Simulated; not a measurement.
Reactions of CH$_{7}$NO$_{2}$Si (`N[SiH](O)CO`).

Isolated molecules relaxed with PBE0-D4/def2-TZVP; ΔE leaves out vibrations. CCSD(T)/CBS adds triple-zeta CCSD(T) − MP2 to the extrapolated MP2 energy (def2 sets, frozen cores). This one scheme is used for every species. For Br outer-core shells are correlated without core-valence functions, which leaves a few kJ/mol of doubt a bond. Scalar relativity is left out up to krypton. One conformer a species, not always the lowest.

Problem. Order these by ΔE at CCSD(T)/CBS, lowest first. (An estimate is asked.)
A. `N[SiH](O)CO` + NH₃ → `NC[SiH](N)O` + H₂O
B. `N[SiH](O)CO` + NH₃ → `N[SiH](N)O` + CH₃OH
C. `N[SiH](O)CO` + H₂ → `N[SiH2]CO` + H₂O
D. `N[SiH](O)CO` + HBr → `N[SiH](O)Br` + CH₃OH
E. `N[SiH](O)CO` + `C=O` → `N[SiH](C=O)CO` + H₂O
F. `N[SiH](O)CO` + `N[SiH](F)S` → `N[Si@H](F)S[Si@@H](N)O` + CH₃OH
G. `N[SiH](O)CO` + H₂ → `OC[SiH2]O` + NH₃

Solution. D (-28.9 kcal/mol), F (-22.4 kcal/mol), B (-19.7 kcal/mol), A (-6.2 kcal/mol), G (+12.2 kcal/mol), C (+20.9 kcal/mol), E (+29.1 kcal/mol).

Largest T1 diagnostic: 0.015, for `C=O`.

Wall-clock times of runs on species here: PBE0-D4/def2-TZVP vibrational analysis (12 runs), 0.15 s to 3.1 min each. They ran on 2 to 4 threads of various AMD EPYC, Arm Neoverse and Intel Xeon processors (where recorded). Some shared hosts; development build.
